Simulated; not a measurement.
Reaction (redistribution): `[OH][InH][ZnH]` + `BC([SiH3])Br` → `[OH][InH][Br]` + `B[CH]([SiH3])[ZnH]`

Calculated with an electronic-structure code (gas phase, PBE0-D4/def2-TZVP geometries, no zero-point term in ΔE). CCSD(T)/CBS adds triple-zeta CCSD(T) − MP2 to the extrapolated MP2 energy (def2 sets, frozen cores). DFT in def2-TZVPP. B3LYP here is the variant with VWN-RPA as its local correlation; programs differ in this. Elements past krypton have def2 core potentials. For Br, In outer-core shells are correlated without core-valence functions, which leaves a few kJ/mol of doubt a bond. Scalar relativity is left out up to krypton. Each species was taken in one conformer, which may not be the lowest.

CCSD(T)/CBS gives -38.9 kcal/mol.

Task: Another level gave -38.6 kcal/mol. Which?
A. MP2/def2-TZVPP
B. B3LYP/def2-TZVPP
C. HF/def2-TZVPP
D. PBE0/def2-TZVPP

Result: C. HF/def2-TZVPP -38.6, B3LYP -35.5, PBE0 -37.5, MP2/def2-TZVPP -41.0 kcal/mol.

Largest T1 diagnostic among the species: 0.017.

From PBE to PBE0 (25 % exact exchange), in def2-TZVPP and without D4, ΔE moves by −2.1 kcal/mol.

CCSD(T)/CBS has its own doubt, a few kJ/mol and more with outer-core shells, so smaller differences from it don't rank the levels.

Wall-clock times of runs on species here (5 to 11 atoms): PBE0-D4/def2-TZVPP single point (4 runs), 2.1 to 3.4 s each; CCSD(T)/def2-TZVPP single point (2 runs), 51 s to 2.1 min each. They ran on 2 to 4 threads of Arm Neoverse V1 or Arm Neoverse V2 (where recorded). Some hosts were shared with other jobs. The program was a development build.
